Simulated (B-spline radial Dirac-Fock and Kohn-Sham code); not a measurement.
## Magnetic form factor of the 4d shell of Ds⁶⁵⁺

System: darmstadtium as Ds⁶⁵⁺, [Kr] 4d9 (predicted ground configuration).

Input file task.json (cfg lists n, l and occupation; rrms is the nuclear radius in fm):

```json
{"items": [{
  "Z": 110,
  "q": 65,
  "cfg": [[1, 0, 2], [2, 0, 2], [2, 1, 6], [3, 0, 2], [3, 1, 6], [3, 2, 10], [4, 0, 2], [4, 1, 6], [4, 2, 9]],
  "A": 282,
  "rrms": 6.0522,
  "do": ["scatter"],
  "s": [0.0, 0.05, 0.1, 0.15, 0.2, 0.25, 0.3, 0.35, 0.4, 0.45, 0.5, 0.6, 0.7, 0.8, 0.9, 1.0, 1.1, 1.2, 1.4, 1.6, 1.8, 2.0, 2.5, 3.0, 3.5, 4.0, 5.0, 6.0],
  "pz": [0, 0.1, 0.2, 0.3, 0.4, 0.5, 0.6, 0.8, 1.0, 1.2, 1.4, 1.6, 1.8, 2.0, 2.5, 3.0, 4.0, 5.0, 7.0, 10.0, 15.0, 20.0, 30.0, 40.0, 60.0, 100.0],
  "hv_scatter": [1000, 2000, 5000, 17479.3, 20000, 30000, 100000, 500000]
}]}
```

Launch: `python xray_run.py task.json out`

Method: configuration-average Dirac-Fock orbitals. Computed with a radial B-spline solver. ⟨j_K⟩ is the integral of the 4d radial density with the spherical Bessel function j_K(4πsr), s = sin θ/λ.

| s (Å⁻¹) | ⟨j0⟩ | ⟨j2⟩ | ⟨j4⟩ |
| --- | --- | --- | --- |
| 0 | 1.0000 | 0.0000 | 0.0000 |
| 0.05 | 0.9987 | 0.0005 | 0.0000 |
| 0.1 | 0.9949 | 0.0020 | 0.0000 |
| 0.15 | 0.9886 | 0.0045 | 0.0000 |
| 0.2 | 0.9799 | 0.0080 | 0.0000 |
| 0.25 | 0.9687 | 0.0125 | 0.0001 |
| 0.3 | 0.9552 | 0.0178 | 0.0001 |
| 0.35 | 0.9394 | 0.0240 | 0.0002 |
| 0.4 | 0.9215 | 0.0309 | 0.0004 |
| 0.45 | 0.9016 | 0.0386 | 0.0006 |
| 0.5 | 0.8798 | 0.0469 | 0.0008 |
| 0.6 | 0.8310 | 0.0653 | 0.0017 |
| 0.7 | 0.7764 | 0.0852 | 0.0030 |
| 0.8 | 0.7173 | 0.1061 | 0.0050 |
| 0.9 | 0.6550 | 0.1273 | 0.0076 |
| 1 | 0.5909 | 0.1479 | 0.0111 |
| 1.1 | 0.5263 | 0.1674 | 0.0154 |
| 1.2 | 0.4625 | 0.1852 | 0.0205 |
| 1.4 | 0.3415 | 0.2138 | 0.0332 |
| 1.6 | 0.2351 | 0.2308 | 0.0487 |

Radial moments of the shell: ⟨r²⟩ = 0.06896, ⟨r⁴⟩ = 0.006960, ⟨r⁶⟩ = 0.0009189 in powers of bohr.
